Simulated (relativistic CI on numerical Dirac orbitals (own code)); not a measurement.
**Ac LXI: computed level list**

Calculated at this level of theory: Dirac-Coulomb-Breit CI, separate exchange-only KLI orbitals for each configuration, a model potential for QED, unscaled Slater integrals (own radial code, finite nucleus).

Configurations in the expansion (outside the closed core [Ar]): 3d10 4s, 3d10 4p, 3d10 4d, 3d10 4f, 3d10 5s, 3d10 5p, 3d10 5d, 3d10 5f, 3d10 5g, 3d9 4p2, 3d10 6s, 3d9 4s2, 3d8 4s 4p2, 3d10 6p, 3d9 4p 4d, 3d10 6d. Levels of other configurations are missing.

The lowest level is 3d10 4s 2S_1/2, with 100 % of that term; Hund's rules for 3d10 4s give 2S with J = 1/2, in agreement.

```
No.  Configuration  Term    J  E (10³ cm⁻¹)    %  Next component (%)  Landé g
  1        3d10 4s    2S  1/2           0.0  100                        1.990
  2        3d10 4p   2P°  1/2        1109.9  100                        0.654
  3        3d10 4p   2P°  3/2        3288.9  100                        1.325
  4        3d10 4d    2D  3/2        4914.3  100                        0.791
  5        3d10 4d    2D  5/2        5366.1  100                        1.192
  6        3d10 4f   2F°  5/2        7075.7  100                        0.849
  7        3d10 4f   2F°  7/2        7207.6  100                        1.136
  8        3d10 5s    2S  1/2       13377.5  100                        1.995
  9        3d10 5p   2P°  1/2       13920.9  100                        0.659
 10        3d10 5p   2P°  3/2       14957.2  100                        1.329
 11        3d10 5d    2D  3/2       15741.0  100                        0.794
 12        3d10 5d    2D  5/2       15962.4  100                        1.196
 13        3d10 5f   2F°  5/2       16727.5  100                        0.852
 14        3d10 5f   2F°  7/2       16801.6  100                        1.139
 15        3d10 5g    2G  7/2       17216.7  100                        0.884
 16        3d10 5g    2G  9/2       17249.1  100                        1.107
 17        3d9 4s2    2D  5/2       19960.2   99                        1.183
 18        3d10 6s    2S  1/2       20102.0  100                        1.998
 19        3d10 6p   2P°  1/2       20405.1  100                        0.661
 20        3d10 6p   2P°  3/2       20979.2  100                        1.331
 21        3d9 4s2    2D  3/2       21257.6   99                        0.781
 22        3d10 6d    2D  3/2       21416.1  100                        0.796
 23        3d10 6d    2D  5/2       21541.3  100                        1.197
 24        3d9 4p2    2D  5/2       22182.7   36               19 4D    1.185
 25        3d9 4p2    2D  3/2       23493.4   41               33 4F    0.780
 26        3d9 4p2    4D  7/2       24289.9   46               40 4F    1.299
 27        3d9 4p2    2D  3/2       24320.3   33               25 4D    1.142
 28        3d9 4p2    2F  5/2       24328.9   45               28 4P    1.152
 29        3d9 4p2    2G  9/2       24342.0   66               34 4F    1.174
 30        3d9 4p2    2P  3/2       24366.6   52               40 2D    1.107
 31        3d9 4p2    2D  5/2       24372.0   61               24 4P    1.244
 32        3d9 4p2    2P  1/2       24372.6   51               42 2S    1.246
 33        3d9 4p2    2F  7/2       24387.9   71               13 4F    1.153
 34        3d9 4p2    4D  1/2       25569.3   80               15 2P    0.171
 35        3d9 4p2    4F  3/2       25612.0   43               25 4D    0.859
 36        3d9 4p2    4F  5/2       25618.5   55               22 2D    1.043
 37        3d9 4p2    2G  7/2       25644.1   60               24 2F    0.999
 38        3d9 4p2    2P  1/2       25664.9   43               34 4P    1.639
 39        3d9 4p2    2F  5/2       25686.3   52               24 2D    1.048
 40        3d9 4p2    2D  3/2       25693.2   42               27 2P    1.184
 41      3d9 4p 4d   4P°  1/2       25782.6   59              19 4D°    1.847
 42      3d9 4p 4d   4D°  3/2       25811.6   36              21 4P°    1.160
 43      3d9 4p 4d   2H°  9/2       25823.7   40              27 4H°    0.989
 44      3d9 4p 4d   4F°  5/2       25847.1   32              19 2D°    1.049
 45      3d9 4p 4d   4G°  7/2       25854.4   28              24 2G°    1.013
```

Energies count from the lowest computed level; ° marks odd parity.

The mean weight of the leading LS term, summed over parents, in these 45 levels is 75 %, and that of the leading jj configuration (from the same eigenvectors) 100 %, so jj coupling describes them better and the LS labels are nominal.

At this charge energies of transitions that change n are usually good to better than 1 %, and those within a shell (Δn = 0) to a few per cent.

LS names give the leading component of a level, which can be under half, so a name can repeat, a term be missing and a line seem to break the LS rules.

The calculation behind this needed 1.3 s (wall time) on one thread (processor not recorded).
